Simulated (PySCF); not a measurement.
## Unknowns

[PySCF: GFN2-xTB structure; shielding tensors at PBE0/pcSseg-1 (GIAO); no solvent; relativity neglected; a single conformation; fast rotation and ring inversion assumed for equivalent nuclei]

Chemical shifts δ = σref − σ; 1H, 13C against TMS, all at this level. Splittings of carbon signals by F and P are missing where no couplings were computed. Where no couplings were computed, multiplicities follow the n + 1 count of equivalent neighbours, and m marks all less simple cases (inequivalent or close neighbours, rings, F or P nearby). Shifts are as computed. Against solution values, carbons near 30 ppm lie about +3 ppm off and those near 130 ppm about +5 ppm. Of 1211 compounds with measured shifts, 218 miss one by over three times the rms of a fit or turn the order of signals round; such compounds aren't used in these exercises. OH and NH positions are gas-phase values without hydrogen bonding to other molecules.

(1) C7H4N2. 1H NMR (500 MHz, computed): δ 7.89 (br s, 1H), 7.24 (m, 1H), 6.87 (m, 1H), 6.70 (m, 1H). 13C{1H} NMR (computed): δ 132.1 (CH), 122.2 (CH), 121.8 (CH), 112.3 (C), 106.3 (C), 82.0 (C), 74.2 (C). Identify the compound.

(2) C8H13P. 1H NMR (400 MHz, computed): δ 6.76 (m, 2H), 6.54 (m, 2H), 3.17 (m, 1H), 1.66 (m, 2H), 1.33 (m, 3H), 0.92 (d, 3H). 13C{1H} NMR (computed): δ 143.2 (CH), 137.3 (CH), 38.7 (CH), 27.4 (CH2), 19.1 (CH3), 12.8 (CH3). Give a structure.

(3) C7H16NP. 1H NMR (300 MHz, computed): δ 2.60 (m, 3H), 2.17 (m, 2H), 1.85 (m, 2H), 1.41 (m, 2H), 1.24 (m, 1H), 1.15 (m, 2H), 0.96 (d, 3H), -0.37 (br s, 1H). 13C{1H} NMR (computed): δ 38.3 (CH), 36.6 (CH2), 34.1 (CH2), 34.0 (CH3), 25.6 (CH3). Give a structure.

## Answers

(1) `N#CC#Cc1cc[nH]c1`. Rings plus π bonds: 7 (1 ring in the answer). 7 carbon signals for 7 carbons: no two carbons are equivalent. Carbon types of the structure: 4 × C, 3 × CH, leaving 1 H on heteroatoms. δC 132.1, 121.8: aromatic CH next to a ring nitrogen. δC 112.3: nitrile carbon; this is the usual window of a C≡N carbon, which has no attached hydrogen. δC 106.3: substituted aromatic carbon. δC 82.0, 74.2: alkyne carbon; the triple bond shields along its axis, which puts it between sp3 and sp2 carbons.

This is the structure that produced the data.

(2) `CCP1C=CC(C)C=C1`. 6 carbon signals for 8 carbons: some carbons are equivalent by symmetry or fast rotation. Carbon types of the structure: 5 × CH, 1 × CH2, 2 × CH3, which accounts for all hydrogens. δC 143.2, 137.3: alkene CH; an sp2 carbon of a C=C bond. δC 38.7: allylic sp3 CH; a saturated carbon with 3 carbon neighbours and no heteroatom attached. δH 6.76, 6.54: hydrogen on an alkene CH; olefinic region. δH 3.17: hydrogen on an allylic sp3 CH; allylic position.

This is the structure that produced the data.

(3) `CNP1CCC(C)CC1`. 5 carbon signals for 7 carbons: some carbons are equivalent by symmetry or fast rotation. Carbon types of the structure: 1 × CH, 4 × CH2, 2 × CH3, leaving 1 H on heteroatoms. δC 25.6: methyl carbon; aliphatic region, no heteroatom directly attached. δH 2.60: hydrogen on a methyl carbon bonded to N; its carbon carries N, an electronegative neighbour. δH 0.96: hydrogen on a methyl carbon; far from electronegative atoms and π systems. δH -0.37: hydrogen on a nitrogen bonded to C, P; exchangeable; this is the value without hydrogen bonding to other molecules.

The data come from this structure; uniqueness wasn't tested.

Timing: 3 timed runs behind this (PBE0/pcSseg-1 NMR shielding; inputs of 13 to 25 atoms) took 38 s to 2.2 min of wall time each, on one thread of Arm Neoverse N1 or Arm Neoverse V2 (where recorded). Some hosts were shared with other jobs, which can slow a run.
